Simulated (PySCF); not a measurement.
C₇H₉O (doublet state).
Structure used (GFN2-xTB), in Å, numbered top down from 1:
```
atom  x, y, z in Å
C1    -1.0124    2.2693   -0.1650
C2    -0.4348    1.2985   -0.8435
C3    -0.0530   -0.0266   -0.2361
C4     1.4440   -0.2042   -0.3410
C5     2.2297   -0.4054    0.6985
C6    -0.7976   -1.2293   -0.7188
C7    -1.2521   -1.4292    0.6743
O8    -0.5791   -0.2407    1.0868
H9    -1.2732    3.2073   -0.6247
H10   -1.2406    2.1502    0.8803
H11   -0.1945    1.3858   -1.8939
H12    1.8172   -0.1770   -1.3552
H13    1.8292   -0.4294    1.6977
H14    3.2920   -0.5434    0.5878
H15   -0.5771   -1.9263   -1.5008
H16   -0.8710   -2.3240    1.1901
H17   -2.3337   -1.3634    0.8534
```

The hyperfine couplings belong to this conformer and change with its torsions.

Identity: `C=CC1(C=C)[CH]CO1` [radical].

Computed with PySCF 2.14.0, UKS B3LYP, pcH-1 on C H O, non-relativistic, mean-field spin-orbit, GIAO. The structure is a single GFN2-xTB conformer in the gas phase; no vibrational or solvent corrections. A GFN2-xTB geometry isn't a minimum of the functional, and hyperfine couplings can be far from their values at a DFT geometry. The SCF solution wasn't tested for stability.

Largest spin populations (Mulliken): C6 (+1.00) and C7 (-0.08). No atom but C6 exceeds +0.15. The positive populations add up to 1.16 and the negative ones to -0.16, together 2S = 1. The angles at C6 add up to 350.2°, so it is slightly pyramidal.

(1) How do the β-proton couplings of this frozen conformer go with θ, the angle between the C–H bond and the normal to the plane of the spin centre's three neighbours, both seen down the bond from centre to carbon?

Answers

(1) 
| β H | on | centre | θ (°) | cos²θ | a (G) |
| --- | --- | --- | --- | --- | --- |
| H16 | C7 | C6 | 31 | 0.73 | +35.98 |
| H17 | C7 | C6 | 19 | 0.89 | +37.32 |

Couplings in gauss use g_iso = 2.0026.

Time: 72 s wall (grids of density and orbitals included); peak memory 0.97 GiB. Hardware: an Arm Neoverse V1 with one thread, shared host with 64 logical CPUs at a one-minute load of 9.2.
